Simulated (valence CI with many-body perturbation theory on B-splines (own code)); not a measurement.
Questions on Cf LXXXV

Computed by valence CI with perturbative core correlation (CI+MBPT): four valence electrons over a frozen Dirac-Fock core [Ne], a basis of 9 s, 9 p, 8 d, 6 f, 3 g, 1 h functions for each j, with the one-electron correlation potential Σ1 (screened to all orders), the two-electron term Σ2, the three-electron term Σ3, Breit, model QED; selected single and double excitations, second order for the rest, scaled by the run's own slope (own B-spline code, finite nucleus).

No measured spectrum was set against this ion. As an estimate, large intervals hold to a few tenths of a per cent, small ones and those within an open d or f shell to about a per cent.

Levels are named by their leading jj configuration (3d3/2^4 stands for four electrons in 3d with j = 3/2), which in mixed levels can hold well under half, so a name can repeat and another be missing.

Rates and lifetimes use the calculated energies. Strong lines usually hold to 10 to 20 %, long lifetimes can be off by a factor of two.

(1) What is the ground level?

(2) Where does the other parity begin?

(3) What is the ionisation energy?

(4) How well does LS coupling describe the low levels?

(5) Name the longest-lived excited levels whose lifetime is computed, and their main decay.

(6) What are the static dipole polarisabilities of the lowest levels?

Answers

(1) (3s^2 3p1/2^2) J=0, composition 67 % 3s2.3p2 3P + 32 % 3s2.3p2 1S.

(2) At (3s 3p1/2^2 3p3/2) J=2, 1703.9 eV.

(3) 13450 eV; NIST lists 13450 ± 200 eV (theoretical).

(4) Among the lowest 20 levels the leading LS term, summed over configurations, holds 58 % on average. For single configurations the figures are 54 % in LS and 91 % in jj coupling. Terms mix most in the J = 2 level at 2365.7 eV, where the leading one holds 26 %.

(5) (3s^2 3p1/2 3p3/2) J=2 at 1442.2 eV lives 879 ps, mostly by E2 to (3s^2 3p1/2^2) J=0.

(6) (3s^2 3p1/2^2) J=0 0.000393 bohr³, of which the core gives 1.18e-05.

The calculation behind this took 32 s (wall time) on one thread of Arm Neoverse V1. The host was shared with other jobs.
